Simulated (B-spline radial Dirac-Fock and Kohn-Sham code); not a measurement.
Run log: Hs⁷⁺

ΔSCF core binding energies without Breit or QED terms, calculated with a B-spline atomic structure program. Keys: rel is the Hamiltonian (dirac, or spin-free x2c and nr, where L3 and M5 stand for the whole 2p and 3d shells), method is hf or an exchange,correlation pair (spin-unpolarised, also for the hole states), nuc the nuclear model, radius_factor scales its radius, rmax is the box in bohr, h the logarithmic mesh step, order the B-spline order, points the quadrature points per cell, c_factor scales the speed of light, and damp, ndamp, maxit and tol steer the iteration. The run stops when the commutator error falls below 10·tol·max(1, Z/10), or the numerical noise floor, and the energy has settled to about 1e-8 Ha; the virial ratio is −V/T.

Input (task.json):

```json
{"items": [{"Z": 108, "q": 7, "cfg": [[1, 0, 2], [2, 0, 2], [2, 1, 6], [3, 0, 2], [3, 1, 6], [3, 2, 10], [4, 0, 2], [4, 1, 6], [4, 2, 10], [4, 3, 14], [5, 0, 2], [5, 1, 6], [5, 2, 10], [5, 3, 14], [6, 0, 2], [6, 1, 6], [6, 2, 1]], "A": 269, "rrms": 5.9666, "do": "settings", "holes": ["K", "L3", "M5"],
  "settings": [{"rel": "nr", "method": "hf", "nuc": "fermi", "radius_factor": 1.0, "rmax": 45.0, "h": 0.3, "order": 8, "points": 10, "c_factor": 1.0, "maxit": 60, "damp": 0.5, "ndamp": 3, "tol": 1e-08}]}]}
```

Command: `python xray2_run.py task.json out`

Ground-state iterations:

```
iter   energy (Ha)        error
   1   -37489.37786380  5.08e+00
   2   -37519.35879808  1.41e+00
   3   -37542.59834646  3.08e-01
   4   -37543.73232218  1.15e-01
   5   -37543.79905496  3.63e-02
   6   -37543.81041223  1.11e-02
   7   -37543.81182688  1.72e-03
   8   -37543.81185104  3.41e-04
   9   -37543.81185211  1.07e-05
  10   -37543.81185211  5.13e-07
```

The ground state converged in 10 iterations, with total energy -37543.81185 Ha, virial ratio 2.00000 and highest orbital energy -92.48 eV. ΔSCF binding energies: K (1s) 140958.5 eV, L3 (2p3/2) 24775.0 eV, M5 (3d5/2) 5872.8 eV.
